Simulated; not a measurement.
Two isomers of C8H16: A = `C[C@@H]1CCC[C@H](C)C1`, B = `CC/C=C\C(C)(C)C`.

Isolated molecules relaxed with PBE0-D4/def2-TZVP; ΔE leaves out vibrations. CCSD(T)/CBS adds triple-zeta CCSD(T) − MP2 to the extrapolated MP2 energy (def2 sets, frozen cores). Functionals use def2-TZVPP. B3LYP here is the variant with VWN-RPA as its local correlation; programs differ in this. Each species was taken in one conformer, which may not be the lowest.

A:

```xyz
24

C    -0.919   -1.742    1.878
C    -0.809   -0.573    0.915
C    -1.357   -0.928   -0.463
C    -1.225    0.229   -1.442
C     0.214    0.713   -1.537
C     0.780    1.088   -0.172
C     2.225    1.544   -0.271
C     0.628   -0.079    0.797
H    -1.955   -2.078    1.981
H    -0.551   -1.475    2.872
H    -0.328   -2.592    1.523
H    -1.415    0.256    1.309
H    -0.803   -1.795   -0.848
H    -2.403   -1.241   -0.379
H    -1.592   -0.066   -2.430
H    -1.864    1.057   -1.110
H     0.837   -0.080   -1.970
H     0.285    1.569   -2.217
H     0.181    1.924    0.218
H     2.619    1.836    0.706
H     2.328    2.399   -0.945
H     2.858    0.739   -0.657
H     1.005    0.207    1.786
H     1.261   -0.910    0.454
```

B:

```xyz
24

C    -1.2040    2.6480    1.0725
C    -0.3236    2.0618   -0.0263
C     0.8291    1.2935    0.5343
C     1.1082   -0.0048    0.4463
C     0.3556   -1.1133   -0.2650
C     1.0784   -2.4316    0.0135
C     0.3460   -0.8821   -1.7787
C    -1.0780   -1.2368    0.2586
H    -2.0060    3.2601    0.6529
H    -1.6572    1.8541    1.6709
H    -0.6204    3.2780    1.7489
H     0.0704    2.8814   -0.6395
H    -0.9282    1.4464   -0.6925
H     1.5239    1.8991    1.1151
H     2.0123   -0.3318    0.9566
H     0.5717   -3.2638   -0.4821
H     1.1068   -2.6436    1.0859
H     2.1087   -2.3980   -0.3512
H    -0.1520   -1.7137   -2.2865
H    -0.1750    0.0376   -2.0482
H     1.3658   -0.8109   -2.1649
H    -1.0815   -1.4048    1.3382
H    -1.6687   -0.3420    0.0592
H    -1.5823   -2.0828   -0.2181
```

Which isomer does CCSD(T)/CBS put lower? Give the gap. (Estimate.)

The calculation gave: A, by 99.4 kJ/mol.

Give E(B) − E(A) in kJ/mol with B3LYP, PBE-D4, CCSD(T)/def2-TZVPP, PBE0-D4, HF/def2-TZVPP, ωB97M-V, r2SCAN-D4. (Estimate.)

The calculation gave: B3LYP 85.4, PBE-D4 99.1, CCSD(T)/def2-TZVPP 98.8, PBE0-D4 113.1, HF/def2-TZVPP 94.9, ωB97M-V 103.5, r2SCAN-D4 102.7. None reverses the order clearly.

Largest T1 diagnostic: 0.009.

In def2-TZVPP, CCSD(T) changes the Hartree–Fock value by +4.0 kJ/mol (the triples alone add −3.3 kJ/mol) and MP2 changes it by +10.4 kJ/mol. From PBE to PBE0 (25 % exact exchange), in def2-TZVPP and without D4, E(B) − E(A) moves by +14.5 kJ/mol.

Wall-clock times of runs on species here (24 atoms): PBE0-D4/def2-TZVPP single point (2 runs), 4 to 7.5 s each; r2SCAN-D4/def2-TZVPP single point (2 runs), 4.1 to 7.5 s each; PBE-D4/def2-TZVPP single point (2 runs), 3.6 to 9.5 s each; wB97M-V/def2-TZVPP single point (2 runs), 9.5 to 16 s each; PBE0-D4/def2-TZVP relaxation (2 runs), 9.5 to 43 s each; CCSD(T)/def2-TZVPP single point (2 runs), 27 to 83 s each. They ran on one NVIDIA H100 GPU, with 4 threads of AMD EPYC 7R13. The hosts and some GPUs were shared with other jobs. The program was a development build.
